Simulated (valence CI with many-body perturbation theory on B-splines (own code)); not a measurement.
Rg²⁹⁺: magnetic and hyperfine properties of the levels

Calculated by configuration interaction combined with many-body perturbation theory (CI+MBPT): four valence electrons over a frozen Dirac-Fock core [Xe] 4f14 5d10, a basis of 8 s, 8 p, 9 d, 9 f, 6 g, 3 h, 2 i functions for each j, with the one-electron correlation potential Σ1, the two-electron term Σ2, the three-electron term Σ3, Breit, model QED; selected CI, second order for the rest, scaled by the run's own slope (own B-spline code, finite nucleus).

No measured spectrum was set against this ion. As an estimate, large intervals hold to a few tenths of a per cent, small ones and those within an open d or f shell to about a per cent. Core correlation moves these levels by up to 21000 cm⁻¹, and in measured spectra 5 to 20 % of such shifts remained as error; rates that hang on mixing are uncertain with them. The start configuration was taken from a lighter ion of the sequence.

A/g_I is the dipole constant over the nuclear g factor μ/I (μ in nuclear magnetons, uniformly magnetised nucleus), B/Q the quadrupole constant per barn. Both hold the static response of the core; the bare values leave it out. Large factors of s and p1/2 electrons are usually good to 5 to 10 %; those of open d and f shells near neutrality can be off by tens of per cent, and small factors of p3/2, d and f electrons come from cancelling terms and can be off by a factor of two or in sign, in half-filled shells by more. B is blank for J = 1/2, where it vanishes, and for nearly pure S terms. Energies count from the lowest level. Levels with J = 0 are left out.

Levels are named by their leading jj configuration (3d3/2^4 stands for four electrons in 3d with j = 3/2), which in mixed levels can hold well under half, so a name can repeat and another be missing. Letters in brackets count levels of one name in rising energy.

```tsv
Level	E (cm⁻¹)	g	A/g_I (MHz)	A/g_I bare	B/Q (MHz/b)	B/Q bare
(5f5/2^4) J=4	0.0	0.758	6800	5590	-5070	-3810
(5f5/2^4) J=2	20002	0.857	5660	5670	4560	3520
(5f5/2^3 6s) J=4	38269	0.674	-177000	-168000	1020	845
(5f5/2^3 5f7/2) J=5 [a]	49955	0.939	4290	4370	-3580	-2750
(5f5/2^3 6s) J=5	50463	0.947	170000	162000	731	612
(5f5/2^3 5f7/2) J=4 [a]	62624	0.962	4000	4630	-5190	-3790
(5f5/2^3 5f7/2) J=1 [a]	65771	0.241	14300	10500	1080	771
(5f5/2^3 6s) J=1	67221	0.396	-447000	-426000	-164	-139
(5f5/2^3 5f7/2) J=6 [a]	68349	0.978	3760	4310	-326	-399
(5f5/2^3 6s) J=2 [a]	72313	1.158	420000	400000	899	649
(5f5/2^3 5f7/2) J=3 [a]	72422	0.983	3770	4540	-4180	-3060
(5f5/2^3 5f7/2) J=7	73078	0.993	3530	4280	3600	2370
(5f5/2^3 5f7/2) J=2 [a]	73309	0.766	6810	5950	-2500	-1730
(5f5/2^3 5f7/2) J=3 [b]	75411	1.047	2910	3750	5020	3750
(5f5/2^3 5f7/2) J=8	76181	1.005	3400	4260	7710	5210
(5f5/2^3 5f7/2) J=2 [b]	80998	1.347	-1330	1920	-1800	-1640
(5f5/2^3 6s) J=2 [b]	83129	0.555	-277000	-264000	-978	-748
(5f5/2^3 5f7/2) J=5 [b]	89068	1.067	2490	3690	897	175
(5f5/2^3 6s) J=3	90503	1.046	281000	268000	848	665
(5f5/2^3 5f7/2) J=4 [b]	99458	1.134	1580	3210	8170	5770
(5f5/2^2 5f7/2 6s) J=6 [a]	100600	1.070	126000	121000	2740	1870
(5f5/2^2 5f7/2 6s) J=5 [a]	103040	0.944	-78400	-73800	1590	1030
(5f5/2^3 5f7/2) J=1 [b]	107670	1.496	-3420	-386	2100	1480
(5f5/2^2 5f7/2^2) J=6 [a]	112780	1.002	3430	3810	-1160	-871
(5f5/2^3 5f7/2) J=4 [c]	114280	1.113	1850	3340	571	165
(5f5/2^2 5f7/2 6s) J=4 [a]	114930	0.963	-94800	-89200	-2940	-2340
(5f5/2^2 5f7/2 6s) J=2 [a]	118480	1.337	189000	181000	-3590	-2910
(5f5/2^2 5f7/2 6s) J=3 [a]	119380	1.099	89400	86000	-5210	-4040
(5f5/2^3 5f7/2) J=6 [b]	119900	1.068	2520	3830	7010	4710
(5f5/2^2 5f7/2 6s) J=5 [b]	120700	1.061	131000	125000	-1800	-1380
(5f5/2^2 5f7/2^2) J=7	122510	1.050	2760	3680	880	439
(5f5/2^2 6s^2) J=4	123160	0.885	4210	4690	3230	2730
(5f5/2^3 5f7/2) J=5 [c]	123630	1.156	1310	3350	10600	7560
(5f5/2^2 5f7/2 6s) J=7 [a]	123750	1.096	109000	105000	7620	5410
(5f5/2^3 5f7/2) J=2 [c]	124490	1.309	-857	1490	4770	3450
(5f5/2^3 5f7/2) J=3 [c]	125250	1.179	914	2720	777	342
(5f5/2^2 5f7/2^2) J=8 [a]	127980	1.069	2500	3660	4040	2540
(5f5/2^2 5f7/2 6s) J=1 [a]	129670	0.989	-317000	-300000	-2790	-2080
(5f5/2^2 5f7/2 6s) J=6 [b]	130270	0.930	-99600	-94000	7930	5810
```

The calculation behind this needed 7.8 min (wall time) on one thread of Intel Xeon at 2.3 GHz. The host was shared with other jobs, which can slow a run.
